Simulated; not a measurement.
The sulfur ion S4+, 12 electrons, occupied as [Ne] 3s2. Calculated with a radial shooting solver on a logarithmic mesh with Libxc functionals: scalar-relativistic Kohn-Sham, BP86, spin-polarised, spherical densities, point nucleus.

Normalised radial functions P(r) = r R(r), r in bohr:

r	2s	2p
0.009981	0.2966	0.0124
0.01125	0.3271	0.0156
0.01259	0.3575	0.0193
0.01419	0.3920	0.0241
0.016	0.4282	0.0302
0.0179	0.4634	0.0371
0.02018	0.5019	0.0463
0.02257	0.5381	0.0567
0.02545	0.5763	0.0704
0.02846	0.6104	0.0859
0.03209	0.6439	0.1060
0.0359	0.6709	0.1286
0.04047	0.6932	0.1577
0.04527	0.7060	0.1900
0.05104	0.7084	0.2309
0.05709	0.6976	0.2757
0.06437	0.6693	0.3315
0.07258	0.6206	0.3961
0.08118	0.5542	0.4647
0.09153	0.4585	0.5473
0.1024	0.3448	0.6325
0.1154	0.1965	0.7318
0.1291	0.0344	0.8306
0.1456	-0.1616	0.9406
0.1628	-0.3609	1.0443
0.1836	-0.5847	1.1527
0.2053	-0.7944	1.2468
0.2315	-1.0090	1.3344
0.261	-1.2000	1.4021
0.292	-1.3454	1.4421
0.3292	-1.4547	1.4549
0.3682	-1.5056	1.4357
0.4151	-1.5009	1.3803
0.4643	-1.4418	1.2970
0.5236	-1.3255	1.1778
0.5856	-1.1776	1.0441
0.6603	-0.9912	0.8853
0.7385	-0.8066	0.7316
0.8327	-0.6137	0.5710
0.9314	-0.4509	0.4335
1.05	-0.3048	0.3063
1.184	-0.1920	0.2038
1.324	-0.1162	0.1311
1.493	-0.0623	0.0759
1.67	-0.0319	0.0421
1.883	-0.0140	0.0204
2.106	-0.0058	0.0094
2.375	-0.0020	0.0036
2.656	-0.0006	0.0013
2.995	-0.0002	0.0004
3.35	0.0000	0.0001
3.777	0.0000	0.0000
4.224	0.0000	0.0000
4.763	0.0000	0.0000

2s: eigenvalue -271.33 eV, 1 radial node at r = 0.132 bohr, <r> = 0.477 bohr, 90 % of the charge inside 0.747 bohr. 2p: eigenvalue -216.37 eV, 0 radial nodes, <r> = 0.439 bohr, 90 % of the charge inside 0.731 bohr.

The run behind this took 0.13 s (wall time) on one thread (processor not recorded).
